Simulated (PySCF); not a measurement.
Intended: HF₃Sn (SMILES [F][SnH]([F])[F]), singlet, geometry from GFN2-xTB (such geometries of metal compounds can be far from the true shape) (core potentials on Sn), PBE/def2-SVP (PySCF).

PySCF was given this input:
```python
from pyscf import gto, scf, dft

mol = gto.Mole()
mol.atom = '''
    Sn   -0.131978   -0.044108    0.223633
    F     1.763395    0.135539    0.408496
    F    -0.302307   -1.401126   -1.113670
    F    -0.620115    1.546643   -0.719829
    H    -0.969851   -0.324129    1.643382
'''
mol.basis = 'def2-svp'
mol.ecp = {'Sn': 'def2-svp'}
mol.charge = 0
mol.spin = 0
mol.verbose = 4
mol.build()

mf = dft.RKS(mol)
mf.xc = ',pbe'
mf.kernel()
```

Output, abridged:

```
PySCF version 2.14.0

[INPUT] verbose = 4
[INPUT] num. atoms = 5
[INPUT] num. electrons = 50
[INPUT] charge = 0
[INPUT] spin (= nelec alpha-beta = 2S) = 0
[INPUT] symmetry False subgroup None
[INPUT] Mole.unit = angstrom
[INPUT] Symbol           X                Y                Z      unit          X                Y                Z       unit  Magmom
[INPUT]  1 Sn    -0.131978000000  -0.044108000000   0.223633000000 AA   -0.249402274468  -0.083352039902   0.422605122415 Bohr   0.0
[INPUT]  2 F      1.763395000000   0.135539000000   0.408496000000 AA    3.332333599427   0.256131589197   0.771945562980 Bohr   0.0
[INPUT]  3 F     -0.302307000000  -1.401126000000  -1.113670000000 AA   -0.571277435539  -2.647744406007  -2.104531293144 Bohr   0.0
[INPUT]  4 F     -0.620115000000   1.546643000000  -0.719829000000 AA   -1.171847515735   2.922731682476  -1.360279666520 Bohr   0.0
[INPUT]  5 H     -0.969851000000  -0.324129000000   1.643382000000 AA   -1.832752771636  -0.612515039029   3.105541898040 Bohr   0.0

nuclear repulsion = 218.993363697108
number of shells = 31
number of NR pGTOs = 140
number of NR cGTOs = 73
basis = def2-svp
ecp = {'Sn': 'def2-svp'}

******** <class 'pyscf.dft.rks.RKS'> ********
method = RKS
initial guess = minao
damping factor = 0
level_shift factor = 0
DIIS = <class 'pyscf.scf.diis.CDIIS'>
diis_start_cycle = 1
diis_space = 8
diis_damp = 0
SCF conv_tol = 1e-09
SCF conv_tol_grad = None
SCF max_cycles = 50
direct_scf = True
direct_scf_tol = 1e-13
XC library pyscf.dft.libxc version 7.1.2
    S. Lehtola, C. Steigemann, M. J. T. Oliveira, and M. A. L. Marques,  SoftwareX 7, 1–5 (2018)
XC functionals = ,pbe
    J. P. Perdew, K. Burke, and M. Ernzerhof,  Phys. Rev. Lett. 77, 3865 (1996)
    J. P. Perdew, K. Burke, and M. Ernzerhof,  Phys. Rev. Lett. 78, 1396 (1997)
radial grids:
    Treutler-Ahlrichs [JCP 102, 346 (1995); DOI:10.1063/1.469408] (M4) radial grids

becke partition: Becke, JCP 88, 2547 (1988); DOI:10.1063/1.454033
pruning grids: <function nwchem_prune>
grids dens level: 3
symmetrized grids: False
atomic radii adjust function: <function treutler_atomic_radii_adjust>
small_rho_cutoff = 0
Set gradient conv threshold to 3.16228e-05
Initial guess from minao.
tot grids = 74552
init E= -446.267436487254

WARN: HOMO -0.117723193155789 == LUMO -0.117616117233206

cycle= 1 E= -458.871838543946  delta_E= -12.6  |g|= 6.66  |ddm|= 9.07

WARN: HOMO 0.520566682547523 == LUMO 0.520567023632347

cycle= 2 E= -411.72038402766  delta_E= 47.2  |g|= 12.7  |ddm|= 17.9
  HOMO = -0.297792525956734  LUMO = -0.063520207766647  gap/eV = 6.37487
cycle= 3 E= -465.364943509049  delta_E= -53.6  |g|= 3.59  |ddm|= 17.7
  HOMO = 0.165884491918151  LUMO = 0.223016236744456  gap/eV = 1.55463
cycle= 4 E= -466.198696667076  delta_E= -0.834  |g|= 3.16  |ddm|= 7.78
  HOMO = 0.0325032492336683  LUMO = 0.165863444006303  gap/eV = 3.62892
cycle= 5 E= -467.597217307335  delta_E= -1.4  |g|= 0.63  |ddm|= 5.24
  HOMO = 0.0657684619242574  LUMO = 0.164746936187584  gap/eV = 2.69334
cycle= 6 E= -467.342876562338  delta_E= 0.254  |g|= 1.35  |ddm|= 1.89
  HOMO = 0.0256071134762492  LUMO = 0.164605058004115  gap/eV = 3.78233
cycle= 7 E= -467.674277689041  delta_E= -0.331  |g|= 0.176  |ddm|= 1.23
  HOMO = 0.0246583696386316  LUMO = 0.164712114231408  gap/eV = 3.81106
cycle= 8 E= -467.669227818226  delta_E= 0.00505  |g|= 0.267  |ddm|= 0.469
  HOMO = 0.0155721827458078  LUMO = 0.164576226909293  gap/eV = 4.05461
cycle= 9 E= -467.68136474999  delta_E= -0.0121  |g|= 0.0542  |ddm|= 0.266
  HOMO = 0.0194727553279443  LUMO = 0.164270282226237  gap/eV = 3.94014
cycle= 10 E= -467.682095438998  delta_E= -0.000731  |g|= 0.0312  |ddm|= 0.144
  HOMO = 0.0181130492058741  LUMO = 0.16419766970372  gap/eV = 3.97516
cycle= 11 E= -467.682284747256  delta_E= -0.000189  |g|= 0.00266  |ddm|= 0.0372
  HOMO = 0.0184791418967134  LUMO = 0.16438003360395  gap/eV = 3.97017
cycle= 12 E= -467.682286198248  delta_E= -1.45e-06  |g|= 0.000397  |ddm|= 0.00484
  HOMO = 0.0184423374793663  LUMO = 0.164341313874383  gap/eV = 3.97011
cycle= 13 E= -467.682286233831  delta_E= -3.56e-08  |g|= 0.000139  |ddm|= 0.000749
  HOMO = 0.0184414101336359  LUMO = 0.164347104777179  gap/eV = 3.97030
cycle= 14 E= -467.682286239336  delta_E= -5.5e-09  |g|= 2.32e-05  |ddm|= 0.000246
  HOMO = 0.0184397517827548  LUMO = 0.16434634292607  gap/eV = 3.97032
cycle= 15 E= -467.68228623945  delta_E= -1.14e-10  |g|= 5.06e-06  |ddm|= 3.48e-05
  HOMO = 0.0184386519197166  LUMO = 0.164346006998515  gap/eV = 3.97034
Extra cycle  E= -467.682286239367  delta_E= 8.37e-11  |g|= 2.16e-05  |ddm|= 3.09e-05
converged SCF energy = -467.682286239367
```

### Question
Why isn't this the intended calculation, and what should change?

### Answer
A comma was put ahead of the name, which keeps the correlation part alone. The run ends without an error, but with the wrong result: -467.68229 Eh against -513.96290 Eh for the correct input (46.28 Eh). Signs: functional in use ,pbe in place of pbe. Mend: 'pbe'.
```diff
 mf = dft.RKS(mol)
-mf.xc = ',pbe'
+mf.xc = 'pbe'
 mf.kernel()
```
